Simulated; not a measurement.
Isolated molecules relaxed with PBE0-D4/def2-TZVP; ΔE leaves out vibrations. CCSD(T)/CBS adds triple-zeta CCSD(T) − MP2 to the extrapolated MP2 energy (def2 sets, frozen cores). DFT in def2-TZVPP. HSE06 is defined as in plane-wave codes. Each species was taken in one conformer, which may not be the lowest.

Consider the cleavage of the Si–B bond: `FC1=CB1[SiH3]` + `N=C(O)F` → `O/C(F)=N/[SiH3]` + `FC1=CB1`.

```tsv
level	ΔE (kJ/mol)
HSE06-D4	-42.1
PBE	-37.8
RPA@PBE/def2-TZVPP	-46.5
CCSD/CBS(def2)	-51.6
```

Q: What does CCSD(T)/CBS give? (An estimate is asked.)

A: the program gave: -50.2 kJ/mol. The listed levels differ from it by 8.1, 12.4, 3.7, -1.4 kJ/mol.

Largest T1 diagnostic among the species: 0.013.

From PBE to PBE0 (25 % exact exchange), in def2-TZVPP and without D4, ΔE moves by −3.9 kJ/mol. Leaving LDA and LC-ωPBE aside and taking each functional with its dispersion term where it has one, the values, not all of them listed here, spread over 19.6 kJ/mol, from BHLYP-D4 to PBE-D4. LDA lies −3.3 kJ/mol from PBE without D4. In def2-TZVPP, CCSD(T) changes the Hartree–Fock value by +16.1 kJ/mol (the triples alone add +1.5 kJ/mol) and MP2 changes it by +7.8 kJ/mol.

CCSD(T)/CBS has its own doubt, a few kJ/mol and more with outer-core shells, so smaller differences from it don't rank the levels.

Wall times of runs on species here (6 to 9 atoms): PBE-D4/def2-TZVPP single point (4 runs), 0.7 to 3.4 s each; PBE0-D4/def2-TZVP vibrational analysis (4 runs), 20 s to 2.9 min each. They ran on 2 threads of various AMD EPYC and Arm Neoverse processors. The hosts were shared with other jobs. The program was a development build.
